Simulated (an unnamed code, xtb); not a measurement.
# Two structures of CClGaGe+

Structure X: a doublet given by its coordinates. Structure Y: a doublet given by its coordinates. Both are gas-phase species (loosely bound parts included), relaxed with r2SCAN-D4/def2-SVP.

X (Å):

```tsv
atom	x (Å)	y (Å)	z (Å)
C	0.5867	0.4716	0.9487
Cl	1.1593	2.0138	0.6669
Ga	2.7764	-0.3508	0.3040
Ge	-0.5605	-0.8804	1.4013
```

Close contacts (Å): C1–Cl2 1.67, C1–Ga3 2.43, C1–Ge4 1.83, Cl2–Ga3 2.89.

Y (Å):

```xyz
4

C     0.0000    0.0000   -0.9747
Cl    0.0000    0.0000    2.9151
Ga    0.0000    0.0000    0.8570
Ge    0.0000    0.0000   -2.7975
```

Close contacts (Å): C1–Ga3 1.83, C1–Ge4 1.82, Cl2–Ga3 2.06.

Energies in hartree; the thermal terms are from r2SCAN-D4/def2-SVP harmonic frequencies (ideal gas, rigid rotor, one conformer each, 298.15 K, 1 atm) and include the zero-point energy:

|  | X | Y |
| --- | --- | --- |
| E, CCSD(T)/def2-SVP | −4495.646690 | −4495.662287 |
| zero-point energy | 0.004912 | 0.005358 |
| H(298 K) − E | 0.011577 | 0.012157 |
| G(298 K) − E | −0.028649 | −0.025560 |

**Question.** Work out ΔE, ΔE₀, ΔH and ΔG for X → Y in kcal/mol (1 Eh = 627.51 kcal/mol) and the equilibrium ratio [Y]/[X].

**Answer.** 1. ΔE = −4495.662287 − (−4495.646690) = −0.015597 Eh = −9.79 kcal/mol.
2. ΔE₀ = ΔE + ΔZPE = −0.015597 + (+0.000446) Eh = −9.51 kcal/mol.
3. ΔH = ΔE + (+0.000580) Eh = −9.42 kcal/mol.
4. ΔG = ΔE + (+0.003089) Eh = −7.85 kcal/mol, so ΔS = (ΔH − ΔG)/T = −22.1 J/(mol K).
5. kT = 0.9442 mEh, so K = [Y]/[X] = exp(−ΔG/kT) = exp(+13.25) ≈ 5.7 × 10^5.

Structure Y is favoured at this temperature. An error of 1 kcal/mol in ΔG would change K by a factor of 5.4. Mirror images and further conformers aren't counted.

Other levels gave ΔE = −7.3 (r2SCAN-D4/def2-SVP); −20.4 (HF/def2-SVP); −16.4 (MP2/def2-SVP) kcal/mol. Open shells are spin-unrestricted, with notable spin contamination. The correlated steps freeze 24 core orbitals; the filled d shell of Ga and Ge is correlated, in a basis made for valence electrons. Programs: unnamed code.

Hardware: 14 runs behind this (inputs of 4 atoms), on 2 threads of Intel Xeon Platinum 8259CL (Skylake/Cascade Lake). The unnamed code was a development build.
